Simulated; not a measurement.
Reactions of `BC1(F)C=C1`.

Calculated with an electronic-structure code (gas phase, PBE0-D4/def2-TZVP geometries, no zero-point term in ΔE). CCSD(T)/CBS adds triple-zeta CCSD(T) − MP2 to the extrapolated MP2 energy (def2 sets, frozen cores). DFT in def2-TZVPP. For Ge outer-core shells are correlated without core-valence functions, which leaves a few kJ/mol of doubt a bond. Scalar relativity is left out up to krypton. Each species was taken in one conformer, which may not be the lowest.

| reaction | r2SCAN-D4 (eV) | PBE-D4 (eV) | HF/CBS(def2) (eV) | CCSD/CBS(def2) (eV) |
| --- | --- | --- | --- | --- |
| `BC1(F)C=C1` + `NC(F)S` → `BNC(F)S` + `FC1C=C1` | -1.23 | -1.24 | -1.23 | -1.26 |
| `BC1(F)C=C1` + `C=C[NH][GeH3]` → `B[N]([GeH3])C=C` + `FC1C=C1` | -1.30 | -1.31 | -1.26 | -1.37 |
| `BC1(F)C=C1` + `CN[SiH2]F` → `BN(C)[SiH2]F` + `FC1C=C1` | -1.23 | -1.22 | -1.22 | -1.24 |
| `BC1(F)C=C1` + `O[CH2][GeH3]` → `BO[CH2][GeH3]` + `FC1C=C1` | -1.40 | -1.38 | -1.46 | -1.39 |
| `BC1(F)C=C1` + `OC[SiH](F)F` → `BOC[SiH](F)F` + `FC1C=C1` | -1.37 | -1.34 | -1.50 | -1.40 |

Task: Give the CCSD(T)/CBS values in the same order. (Best estimate.)

Result: the program gave: -1.27, -1.39, -1.26, -1.39, -1.39 eV.

Largest T1 diagnostic: 0.013, for `BOC[SiH](F)F`.

Wall-clock times of runs on species here: PBE0-D4/def2-TZVP vibrational analysis (6 runs), 52 s to 3.2 min each. They ran on 2 to 4 threads of various AMD EPYC, Arm Neoverse and Intel Xeon processors. Shared hosts; development build.
